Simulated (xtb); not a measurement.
xtb input (GFN1-xTB):

```bash
xtb mol.xyz --gfn 1 --sp --chrg 0 --uhf 0
```
mol.xyz:
```
4

W     -0.06392434    -0.10995229    -0.08652031
O      1.63317091     0.01788959    -0.38614974
O     -0.27318225    -0.43492179     1.59777763
O     -0.76868855     1.43409090    -0.41131505
```

Output:

```
           -------------------------------------------------
          |                Calculation Setup                |
           -------------------------------------------------

           -------------------------------------------------
          |                 G F N 1 - x T B                 |
           -------------------------------------------------

        Reference                      10.1021/acs.jctc.7b00118
      * Hamiltonian:
        H0-scaling (s, p, d)           1.850000    2.250000    2.000000
        zeta-weighting                 0.000000
      * Dispersion:
        s8                             2.400000
        a1                             0.630000
        a2                             5.000000
        s9                             0.000000
      * Repulsion:
        kExp                           1.500000
        rExp                           1.000000
      * Coulomb:
        alpha                          2.000000
        third order                    atomic
        anisotropic                    false
      * Halogen bond correction:
        rad-scale                      1.300000
        damping                        0.440000

          ...................................................
          :                      SETUP                      :
          :.................................................:
          :  # basis functions                  22          :
          :  # atomic orbitals                  21          :
          :  # shells                            9          :
          :  # electrons                        24          :
          :  # halogen bonds                     0          :
          :  max. iterations                   250          :
          :  Hamiltonian                  GFN1-xTB          :
          :  restarted?                      false          :
          :  GBSA solvation                  false          :
          :  PC potential                    false          :
          :  electronic temp.          300.0000000     K    :
          :  accuracy                    1.0000000          :
          :  -> integral cutoff          0.2500000E+02      :
          :  -> integral neglect         0.1000000E-07      :
          :  -> SCF convergence          0.1000000E-05 Eh   :
          :  -> wf. convergence          0.2000000E-04 e    :
          :  Broyden damping             0.4000000          :
          :  net charge                          0          :
          :  unpaired electrons                  0          :
          ...................................................

 iter      E             dE          RMSdq      gap      omega  full diag
   1    -16.4550551 -0.164551E+02  0.129E+01    6.01       0.0  T
   2    -16.5653264 -0.110271E+00  0.560E+00    4.08       1.0  T
   3    -16.5654587 -0.132329E-03  0.301E+00    4.15       1.0  T
   4    -16.5654683 -0.957059E-05  0.608E-02    4.13       1.0  T
   5    -16.5654723 -0.405507E-05  0.511E-03    4.14       9.8  T
   6    -16.5654723  0.386673E-07  0.725E-03    4.14       6.9  T
   7    -16.5654724 -0.624228E-07  0.543E-07    4.14   92021.1  T
   8    -16.5654724  0.355271E-14  0.909E-07    4.14   55017.9  T

   *** convergence criteria satisfied after 8 iterations ***

         #    Occupation            Energy/Eh            Energy/eV
      -------------------------------------------------------------
         1        2.0000           -0.7147322             -19.4489
       ...           ...                  ...                  ...
         6        2.0000           -0.5168596             -14.0645
         7        2.0000           -0.5014775             -13.6459
         8        2.0000           -0.5014775             -13.6459
         9        2.0000           -0.4899436             -13.3320
        10        2.0000           -0.4686067             -12.7514
        11        2.0000           -0.4686067             -12.7514
        12        2.0000           -0.4572829             -12.4433 (HOMO)
        13                         -0.3052654              -8.3067 (LUMO)
        14                         -0.2489524              -6.7743
        15                         -0.2489524              -6.7743
        16                         -0.1216757              -3.3110
        17                         -0.1216757              -3.3110
       ...                                ...                  ...
        21                          0.6183926              16.8273
      -------------------------------------------------------------
                  HL-Gap            0.1520175 Eh            4.1366 eV
             Fermi-level           -0.3812741 Eh          -10.3750 eV

 SCC (total)                   0 d,  0 h,  0 min,  0.003 sec
 SCC setup                      ...        0 min,  0.000 sec (  2.470%)
 Dispersion                     ...        0 min,  0.000 sec (  0.992%)
 classical contributions        ...        0 min,  0.000 sec (  0.612%)
 integral evaluation            ...        0 min,  0.001 sec ( 24.522%)
 iterations                     ...        0 min,  0.001 sec ( 35.438%)
 molecular gradient             ...        0 min,  0.001 sec ( 32.220%)
 printout                       ...        0 min,  0.000 sec (  3.405%)

         :::::::::::::::::::::::::::::::::::::::::::::::::::::
         ::                     SUMMARY                     ::
         :::::::::::::::::::::::::::::::::::::::::::::::::::::
         :: total energy             -16.481067214451 Eh    ::
         :: gradient norm              0.078162863671 Eh/a0 ::
         :: HOMO-LUMO gap              4.136605993047 eV    ::
         ::.................................................::
         :: SCC energy               -16.565472363539 Eh    ::
         :: -> electrostatic           0.260398230416 Eh    ::
         :: repulsion energy           0.085329017778 Eh    ::
         :: dispersion energy         -0.000923868689 Eh    ::
         :: halogen bond corr.         0.000000000000 Eh    ::
         :: add. restraining           0.000000000000 Eh    ::
         :: total charge              -0.000000000000 e     ::
         :::::::::::::::::::::::::::::::::::::::::::::::::::::

           -------------------------------------------------
          |                Property Printout                |
           -------------------------------------------------

    * Orbital Energies and Occupations

         #    Occupation            Energy/Eh            Energy/eV
      -------------------------------------------------------------
         1        2.0000           -0.7147322             -19.4489
         2        2.0000           -0.7032319             -19.1359
         3        2.0000           -0.7032319             -19.1359
         4        2.0000           -0.5231533             -14.2357
         5        2.0000           -0.5231533             -14.2357
         6        2.0000           -0.5168596             -14.0645
         7        2.0000           -0.5014775             -13.6459
         8        2.0000           -0.5014775             -13.6459
         9        2.0000           -0.4899436             -13.3320
        10        2.0000           -0.4686067             -12.7514
        11        2.0000           -0.4686067             -12.7514
        12        2.0000           -0.4572829             -12.4433 (HOMO)
        13                         -0.3052654              -8.3067 (LUMO)
        14                         -0.2489524              -6.7743
        15                         -0.2489524              -6.7743
        16                         -0.1216757              -3.3110
        17                         -0.1216757              -3.3110
        18                         -0.0243528              -0.6627
Note: The following floating-point exceptions are signalling: IEEE_DENORMAL
normal termination of xtb
        19                          0.3170784               8.6281
        20                          0.3170784               8.6281
        21                          0.6183926              16.8273
      -------------------------------------------------------------
                  HL-Gap            0.1520175 Eh            4.1366 eV
             Fermi-level           -0.3812741 Eh          -10.3750 eV

  Mulliken/CM5 charges         n(s)   n(p)   n(d)
     1W     2.14374  2.81037   0.320  0.771  2.765
     2O    -0.71458 -0.93679   1.736  4.979  0.000
     3O    -0.71458 -0.93679   1.736  4.979  0.000
     4O    -0.71458 -0.93679   1.736  4.979  0.000

Wiberg/Mayer (AO) data.
largest (>0.10) Wiberg bond orders for each atom

 ---------------------------------------------------------------------------
     #   Z sym  total        # sym  WBO       # sym  WBO       # sym  WBO
 ---------------------------------------------------------------------------
     1  74 W    5.709 --     2 O    1.903     3 O    1.903     4 O    1.903
     2   8 O    2.108 --     1 W    1.903     3 O    0.102     4 O    0.102
     3   8 O    2.108 --     1 W    1.903     2 O    0.102     4 O    0.102
     4   8 O    2.108 --     1 W    1.903     2 O    0.102     3 O    0.102
 ---------------------------------------------------------------------------

Topologies differ in total number of bonds
Writing topology from bond orders to xtbtopo.mol

 dipole moment from electron density (au)
     X       Y       Z
  -1.7971  -3.0911  -2.4324  total (Debye):   10.992

           -------------------------------------------------
          | TOTAL ENERGY              -16.481067214451 Eh   |
          | GRADIENT NORM               0.078162863671 Eh/α |
          | HOMO-LUMO GAP               4.136605993047 eV   |
           -------------------------------------------------

------------------------------------------------------------------------
------------------------------------------------------------------------
 total:
 SCF:
```
